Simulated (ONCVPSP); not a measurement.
PW91 ONCV dataset for bromine (Br), scalar-relativistic all-electron reference.

| Item | Value |
| --- | --- |
| Element | Br |
| Generator | ONCVPSP 4.0.1 |
| Type | optimised norm-conserving Vanderbilt (ONCV) |
| Functional | PW91 |
| Relativity | scalar-relativistic |
| Frozen core | [Ar] |
| Valence charge | 17 |
| Reference configuration | 3d10 4s2 4p5 |
| Partial waves | 4s: rc 1.40 bohr, ncon 4, nbas 9, qcut 4.8 1/bohr, 2 projectors, debl 3.6 Ha; 4p: rc 1.80 bohr, ncon 4, nbas 7, qcut 5.5 1/bohr, 3 projectors, debl 0.4 Ha; 3d: rc 0.50 bohr, ncon 3, nbas 7, qcut 20.3 1/bohr, 2 projectors, debl 1.1 Ha |
| Local potential | polynomial inside 0.40 bohr (lpopt 5, dvloc0 6 Ha) |
| Core correction | polynomial model core, fcfact 0.7 |

In the d channel the program set the typed energies aside and used -2.456, 0.250 Ha.

All-electron outer shells of the reference configuration (PW91, scalar-relativistic, ld1.x):

```
shell  level (eV)  outermost node (bohr)  outermost maximum (bohr)
   3s     -238.08                   0.23                      0.48
   3p     -173.56                   0.21                      0.48
   3d      -66.82                      –                      0.43
   4s      -20.21                   0.67                      1.41
   4p       -7.91                   0.70                      1.66
```

Results:

```
Ghost test                 : ghosts flagged at negative energy: s at -817.9 eV, p at -2474.5 eV, p at -163.0 eV; GHOST(+) flagged for s at 189.1 eV; a true bound ghost makes a file unfit for plane-wave use
Largest excitation error   : -14 meV (all-electron minus pseudo) for 3d10 4s2 4p1, out of 4 test configurations
rms error of d²Exc/dni dnj : 8.50 mHa without and 1.47 mHa with the model core
```

Generation and tests took about 4.9 s on one core of a shared server CPU.
